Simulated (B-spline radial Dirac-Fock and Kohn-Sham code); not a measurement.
## Internal conversion coefficients of Hs at 193 keV

Z = 108 (hassium), transition energy 193 keV. These are calculated numbers from an atomic code on a B-spline grid; the model is a Dirac-Hartree-Slater potential of the neutral atom with a Latter tail (no hole, which puts coefficients of high multipoles low close above an edge), finite nucleus with surface currents. Subshells that would emit electrons below 1 keV are left out.

The run's input, task.json:

```json
{"items": [{
  "Z": 108,
  "q": 0,
  "cfg": [[1, 0, 2], [2, 0, 2], [2, 1, 6], [3, 0, 2], [3, 1, 6], [3, 2, 10], [4, 0, 2], [4, 1, 6], [4, 2, 10], [4, 3, 14], [5, 0, 2], [5, 1, 6], [5, 2, 10], [5, 3, 14], [6, 0, 2], [6, 1, 6], [6, 2, 6], [7, 0, 2]],
  "A": 269,
  "rrms": 5.9666,
  "do": "conversion",
  "gamma": [193.0],
  "edges": {"K": 174087.47, "L1": 34852.36, "L2": 33946.07, "L3": 25036.12, "M1": 9268.73, "M2": 8820.56, "M3": 6679.22, "M4": 5963.47, "M5": 5579.51, "N1": 2600.99, "N2": 2382.17, "N3": 1778.35, "N4": 1432.46, "N5": 1330.66, "N6": 874.4, "N7": 844.68, "O1": 650.63, "O2": 554.22, "O3": 385.82, "O4": 243.76, "O5": 219.25, "P1": 110.65, "P2": 77.63}
}]}
```

Launch: `python xray2_run.py task.json out`

| subshell | electron energy (keV) | E2 | E3 | E4 | M1 | M5 |
| --- | --- | --- | --- | --- | --- | --- |
| K | 18.91 | 0.0976 | 0.0705 | 0.0371 | 11.6 | 4.06 |
| L1 | 158.15 | 0.193 | 1.94 | 13.0 | 2.43 | 975 |
| L2 | 159.05 | 1.46 | 19.2 | 148 | 0.444 | 271 |
| L3 | 167.96 | 0.499 | 4.74 | 33.2 | 0.00572 | 4360 |
| M1 | 183.73 | 0.0613 | 0.708 | 5.42 | 0.603 | 453 |
| M2 | 184.18 | 0.418 | 6.09 | 52.9 | 0.124 | 121 |
| M3 | 186.32 | 0.155 | 1.53 | 11.1 | 0.00166 | 1890 |
| M4 | 187.04 | 0.00291 | 0.0626 | 3.74 | 0.000104 | 61.9 |
| M5 | 187.42 | 0.000888 | 0.0836 | 2.48 | 5.12e-05 | 210 |
| total |  | 3.14 | 37.8 | 302 | 15.5 | 9580 |

Task: For a pure E2 transition, what fraction of decays emits a photon?

Result: 1/(1 + α) = 0.242 with the total α = 3.14; the total includes the outer subshells that are not listed.
